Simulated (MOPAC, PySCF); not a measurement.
Mg6O6 cluster started as a hexagonal prism, neutral singlet in the gas phase. The multiplicity was assumed; other spin states weren't computed. The geometry has D3d symmetry (within 0.05 Å) and had no frequency check at the DFT level, so a distortion to lower symmetry isn't ruled out.

Z-matrix (Å, degrees):
```
Mg
O 1 1.9131
O 1 1.9132 2 125.58
Mg 3 1.9132 1 114.11 2 -7.80
O 4 1.9131 3 125.58 1 7.80
Mg 5 1.9132 4 114.13 3 -7.80
O 6 2.0081 5 93.67 4 -89.36
Mg 7 1.9132 6 86.06 5 5.74
O 8 1.9131 7 125.58 6 91.70
Mg 7 1.9132 8 114.11 9 7.80
O 10 1.9131 7 125.58 8 -7.80
Mg 11 1.9132 10 114.13 7 7.80
```
Charge 0, spin multiplicity 1.

All levels are single points at this geometry (B3LYP-D3(BJ)/def2-SVP); Pople sets use spherical d functions. Orbital energies aren't observables, and empty levels follow the basis.

PM3 in MOPAC gives gap (eV) = 7.23.

Problem. Estimate the gap (eV) from each of these levels: CAM-B3LYP-D3(BJ)/def2-SVP in PySCF; PBE-D3(BJ)/def2-SVP in PySCF; PBE0-D3(BJ)/def2-SVP in PySCF; PBE/6-31G* in PySCF; HF/6-31G* in PySCF; AM1 in MOPAC; PM6 in MOPAC; PM7 in MOPAC.

Solution. 
```tsv
level	gap (eV)
CAM-B3LYP-D3(BJ)/def2-SVP in PySCF	7.05
PBE-D3(BJ)/def2-SVP in PySCF	2.72
PBE0-D3(BJ)/def2-SVP in PySCF	4.90
PBE/6-31G* in PySCF	2.58
HF/6-31G* in PySCF	10.63
AM1 in MOPAC	10.05
PM6 in MOPAC	6.78
PM7 in MOPAC	6.15
```
